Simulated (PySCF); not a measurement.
CH₉PSiSn.
Numbering: `[SiH3:1][CH2:2][SnH2:3][PH2:4]` (hydrogens: H5, H6, H7 on Si1; H8, H9 on C2; H10, H11 on Sn3; H12, H13 on P4)

Level of theory: PBE0-D3(BJ)/def2-SVP geometry optimisation, gas phase, def2 core potentials past Kr in PySCF 2.14.0.

Q: Give the optimised bond lengths and angles.

A: 
```csv
bond,length (Å),order
Si1–C2,1.877,single
C2–Sn3,2.162,single
Sn3–P4,2.523,single
"Si1–H5, Si1–H6, Si1–H7",1.496,single
"C2–H8, C2–H9",1.102,single
"Sn3–H10, Sn3–H11",1.718,single
"P4–H12, P4–H13",1.430,single
```

Bonds in one row agree within 0.01 Å and their mean is given. Orders are formal, as drawn. A selection of angles:
```csv
angle,degrees
C2–Si1–H5,110.0
C2–Si1–H6,111.4
H5–Si1–H6,108.5
Si1–C2–Sn3,113.7
Si1–C2–H8,110.5
Si1–C2–H9,109.8
Sn3–C2–H8,107.6
H8–C2–H9,107.6
C2–Sn3–P4,107.3
C2–Sn3–H10,109.6
P4–Sn3–H10,107.7
P4–Sn3–H11,112.7
H10–Sn3–H11,109.5
Sn3–P4–H12,93.0
H12–P4–H13,93.1
```

Torsions: Si1–C2–Sn3–P4 53° (synclinal). The mirror-image conformer, all signs reversed, is as good.

Sn3 (tin bonded to C, P and 2 H) is tetrahedral (angles from 107.3° to 112.7°). Si1 (SiH3 silicon) is tetrahedral (angles from 108.3° to 111.4°). P4 (three-coordinate phosphorus) is pyramidal (angles 93.3°, 93.1° and 93.0°, sum 279.4°, 0.89 Å off the plane of its three neighbours).

Point group: C1 (no symmetry element, even within 0.4 Å). No frequency check. The numbers are those of one conformer (Si1–C2–Sn3–P4 53°, C2–Sn3–P4–H 71° and 165°).

Timing: the PBE0-D3(BJ)/def2-SVP geometry optimisation behind this (13 atoms in its input) took 68 s on one thread of Intel Xeon Platinum 8175M, with a peak memory of 0.53 GiB. The host was shared with other jobs, which can slow a run.
